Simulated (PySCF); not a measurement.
All of these have the formula C5H5F3. Method: PySCF, TDDFT CAM-B3LYP/def2-SVPD, vertical, gas phase, core orbitals frozen in the response. Geometries: GFN2-xTB; one conformer of each isolated species. Triplets are in the Tamm–Dancoff approximation.

A. `FC(F)=C(F)C1CC1`
B. `C=C1C[C@H]1C(F)(F)F`
C. `CC#CCC(F)(F)F`
D. `C=C1[C@@H](F)[C@@H](F)[C@H]1F`

Lowest singlet levels (six at most, fewer where fewer were computed) with oscillator strengths:

1. 188 nm (f 0.000); 179 nm (f 0.002); 177 nm (f 0.001); 172 nm (f 0.007); 170 nm (f 0.012); 152 nm (f 0.001); T1 5.53 eV
2. 187 nm (f 0.264); 184 nm (f 0.000); 179 nm (f 0.002); 170 nm (f 0.038); 152 nm (f 0.085); 146 nm (f 0.034); T1 4.14 eV
3. 180 nm (f 0.000); 168 nm (f 0.443); 159 nm (f 0.011); 158 nm (f 0.031); 148 nm (f 0.008); 143 nm (f 0.024); T1 4.45 eV
4. 196 nm (f 0.010); 180 nm (f 0.000); 168 nm (f 0.625); 165 nm (f 0.000); 158 nm (f 0.005); 158 nm (f 0.040); T1 4.37 eV

Question: Which spectrum belongs to which structure?

Answer: 1 = C, 2 = D, 3 = B, 4 = A.
- A: S1 at 6.32 eV, HOMO→LUMO (78%); Löwdin shares by element: HOMO carbon 59% or more, fluorine 9% or more (atoms not listed hold the other 32%); LUMO carbon 52% or more (atoms not listed hold the other 48%); HOMO -8.37 and LUMO 1.14 eV; point group Cs, 2 of its 6 listed states under f = 0.0005.
- B: S1 at 6.87 eV, HOMO-1→LUMO (95%); Löwdin shares by element: HOMO carbon 86% or more; LUMO carbon 67% or more (atoms not listed hold the other 33%); HOMO -9.52 and LUMO 0.61 eV.
- C: S1 at 6.60 eV, HOMO→LUMO+2 (63%), HOMO→LUMO+1 (16%), HOMO-1→LUMO+3 (9%); Löwdin shares by element: HOMO carbon 90% or more; LUMO carbon 60% or more (atoms not listed hold the other 40%); HOMO -9.14 and LUMO 1.12 eV.
- D: S1 at 6.62 eV, HOMO→LUMO (89%); Löwdin shares by element: HOMO carbon 82% or more (atoms not listed hold the other 19%); LUMO carbon 62% or more (atoms not listed hold the other 38%); HOMO -9.74 and LUMO -0.23 eV; point group Cs, 1 of its 6 listed states under f = 0.0005.
C and D have S1 within 0.02 eV of each other; their strongest listed levels stand at 7.29 eV (f 0.012) and 6.62 eV (f 0.264).

Run times: 4 timed runs behind this (TDDFT CAM-B3LYP/def2-SVPD; inputs of 13 atoms) needed 32 s to 1.7 min of wall time each, on one thread of Arm Neoverse N1 or Intel Xeon at 2.5 GHz (where recorded). Some hosts were shared, so the times are rough.
